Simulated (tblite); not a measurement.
C7H11 (doublet state).
Geometry (GFN2-xTB, Å), atoms numbered from 1 in this order:
```
atom  x, y, z in Å
C1    -2.3149    1.5768   -0.3516
C2    -2.1919    0.3017    0.3841
C3    -1.8290   -0.9576   -0.3159
C4    -0.3721   -1.0594   -0.3628
C5     0.8272   -1.0716   -0.3538
C6     2.2787   -1.0965   -0.3618
C7     2.8582    0.3098   -0.2041
H8    -1.3352    2.0534   -0.4947
H9    -2.7424    1.4193   -1.3421
H10   -2.9353    2.2842    0.1983
H11   -2.0678    0.3359    1.4538
H12   -2.2186   -1.8309    0.2184
H13   -2.2184   -0.9636   -1.3386
H14    2.6231   -1.5356   -1.3033
H15    2.6261   -1.7341    0.4571
H16    2.5168    0.9544   -1.0113
H17    2.5412    0.7472    0.7401
H18    3.9456    0.2728   -0.2234
```

Computed geometry: GFN2-xTB, gas phase. This method treats the open shell by occupation alone, without spin polarisation.

Take the most abundant isotopes and a rigid rotor. The values belong to one conformer with, in the numbering `[CH3:1][CH:2][CH2:3][C:4]#[C:5][CH2:6][CH3:7]`, C1–C2–C3–C4 87°.

(1) What are A, B and C (MHz)?

(2) What kind of rotor is it?

(3) Is it planar, by Δ = Ic − Ia − Ib?

(4) Give the other two planar moments, Paa and Pbb, and the rms extents of the mass along the axes.

(5) Estimate the classical rotational partition function at 100 K, 298.15 K and 500 K.

## Answers

(1) Ia = 101.50, Ib = 435.59, Ic = 509.71 u·Å²; 505379 MHz·u·Å²/I gives A = 4979, B = 1160, C = 991.5 MHz.

(2) A near-prolate asymmetric top. Ray's parameter κ = (2B − A − C)/(A − C) = -0.915; −1 is the prolate and +1 the oblate limit.

(3) Not planar: Δ = Ic − Ia − Ib = -27.38 u·Å². For a rigid frame Δ = −2 Σ m c², so Σ m c² = 13.69 u·Å² lies off the ab plane: 9.09 from hydrogen and 4.59 from heavier atoms. The atom farthest from that plane is 1.59 Å away.

(4) Paa = Σ m a² = (Ib + Ic − Ia)/2 = 421.90 and Pbb = Σ m b² = (Ia + Ic − Ib)/2 = 87.81 u·Å². With the mass M = 95.09 u, the rms extents √(P/M) along a, b and c are 2.11, 0.96, 0.38 Å.

(5) Point group C1, symmetry number σ = 1; q = (√π/σ)·√((kT/h)³/(ABC)), k/h = 20836.6 MHz/K: 70400 at 100 K, 363000 at 298.15 K, 788000 at 500 K.

For this open shell read J as N, the rotation without spin; fine and hyperfine splittings come on top. Its lowest GFN2-xTB frequency is 8i cm⁻¹, too small to tell a flat minimum from a shallow saddle. Zero-point vibration and centrifugal distortion are left out.

Wall time of the runs with 18 atoms in the input: GFN2-xTB geometry optimisation, 0.28 s; GFN2-xTB harmonic vibrations run, 0.51 s. They ran on one thread of Arm Neoverse V1. Each time covers all that its run computed. The hosts were shared with other jobs.
